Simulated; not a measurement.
Reactions of `C=C[Si](N)(Cl)OC`.

Gas-phase electronic energies from the program, PBE0-D4/def2-TZVP geometries. CCSD(T)/CBS is the MP2 limit (def2-TZVPP, def2-QZVPP) plus CCSD(T) − MP2 in def2-TZVPP, frozen cores. This one scheme is used for every species. DFT in def2-TZVPP. B3LYP here is the variant with VWN-RPA as its local correlation; programs differ in this. One conformer a species, not always the lowest.

```json
{"reaction": "`C=C[Si](N)(Cl)OC` + H₂ → `C=C[SiH](N)OC` + HCl", "HF/CBS(def2) (kJ/mol)": "78", "B3LYP-D4 (kJ/mol)": "96", "ωB97X-V (kJ/mol)": "94", "MP2/CBS(def2) (kJ/mol)": "107", "CCSD(T)/CBS(def2) (kJ/mol)": "96"}
{"reaction": "`C=C[Si](N)(Cl)OC` + SiH₄ → `CO[Si](N)([SiH3])Cl` + `C=C`", "HF/CBS(def2) (kJ/mol)": "19", "B3LYP-D4 (kJ/mol)": "12", "ωB97X-V (kJ/mol)": "13", "MP2/CBS(def2) (kJ/mol)": "20", "CCSD(T)/CBS(def2) (kJ/mol)": "14"}
{"reaction": "`C=C[Si](N)(Cl)OC` + `O[SiH3]` → `C=C[Si](N)(Cl)O[SiH3]` + CH₃OH", "HF/CBS(def2) (kJ/mol)": "-27", "B3LYP-D4 (kJ/mol)": "-20", "ωB97X-V (kJ/mol)": "-18", "MP2/CBS(def2) (kJ/mol)": "-18", "CCSD(T)/CBS(def2) (kJ/mol)": "-19"}
{"reaction": "`C=C[Si](N)(Cl)OC` → `C=COC` + `N[Si]Cl`", "HF/CBS(def2) (kJ/mol)": "283", "B3LYP-D4 (kJ/mol)": "271", "ωB97X-V (kJ/mol)": "288", "MP2/CBS(def2) (kJ/mol)": "307", "CCSD(T)/CBS(def2) (kJ/mol)": "290"}
{"reaction": "`C=C[Si](N)(Cl)OC` + `CC(C)C` → `C=C[SiH](N)Cl` + `COC(C)(C)C`", "HF/CBS(def2) (kJ/mol)": "177", "B3LYP-D4 (kJ/mol)": "167", "ωB97X-V (kJ/mol)": "160", "MP2/CBS(def2) (kJ/mol)": "170", "CCSD(T)/CBS(def2) (kJ/mol)": "165"}
{"reaction": "`C=C[Si](N)(Cl)OC` → `C=CCl` + `CO[Si]N`", "HF/CBS(def2) (kJ/mol)": "301", "B3LYP-D4 (kJ/mol)": "293", "ωB97X-V (kJ/mol)": "309", "MP2/CBS(def2) (kJ/mol)": "324", "CCSD(T)/CBS(def2) (kJ/mol)": "306"}
{"reaction": "`C=C[Si](N)(Cl)OC` + CH₄ → `CO[Si](C)(N)Cl` + `C=C`", "HF/CBS(def2) (kJ/mol)": "-2", "B3LYP-D4 (kJ/mol)": "6", "ωB97X-V (kJ/mol)": "2", "MP2/CBS(def2) (kJ/mol)": "5", "CCSD(T)/CBS(def2) (kJ/mol)": "3"}
{"reaction": "`C=C[Si](N)(Cl)OC` + `CN[SiH2]Cl` → `C=CN(C)[SiH2]Cl` + `CO[SiH](N)Cl`", "HF/CBS(def2) (kJ/mol)": "37", "B3LYP-D4 (kJ/mol)": "31", "ωB97X-V (kJ/mol)": "32", "MP2/CBS(def2) (kJ/mol)": "33", "CCSD(T)/CBS(def2) (kJ/mol)": "36"}
{"reaction": "`C=C[Si](N)(Cl)OC` + `F[SiH2]N[SiH2]Cl` → `CN([SiH2]F)[SiH2]Cl` + `C=C[Si](N)(O)Cl`", "HF/CBS(def2) (kJ/mol)": "0", "B3LYP-D4 (kJ/mol)": "-9", "ωB97X-V (kJ/mol)": "-10", "MP2/CBS(def2) (kJ/mol)": "-17", "CCSD(T)/CBS(def2) (kJ/mol)": "-13"}
{"reaction": "`C=C[Si](N)(Cl)OC` + NH₃ → `C=C[Si](N)(N)Cl` + CH₃OH", "HF/CBS(def2) (kJ/mol)": "45", "B3LYP-D4 (kJ/mol)": "46", "ωB97X-V (kJ/mol)": "44", "MP2/CBS(def2) (kJ/mol)": "44", "CCSD(T)/CBS(def2) (kJ/mol)": "44"}
```

Largest T1 diagnostic: 0.013, for `CO[Si]N`.

Wall-clock times of runs on species here (2 to 18 atoms): PBE0-D4/def2-TZVPP single point (27 runs), 0.05 to 21 s each on 2 to 4 threads, plus one NVIDIA H100 GPU for 9 of the runs; wB97X-V/def2-TZVPP single point (27 runs), 0.15 to 27 s each on 2 to 4 threads, plus one NVIDIA H100 GPU for 9 of the runs; CCSD(T)/def2-QZVPP single point (9 runs), 0.15 s to 6.5 min each on 2 to 4 threads, plus one NVIDIA H100 GPU for one of the runs; PBE0-D4/def2-TZVP vibrational analysis (18 runs), 0.15 s to 2.9 min each on 2 to 4 threads, plus one NVIDIA H100 GPU for one of the runs. They ran on various AMD EPYC, Arm Neoverse and Intel Xeon processors (where recorded). Some hosts and some GPUs were shared, so the times are rough. The program was a development build.
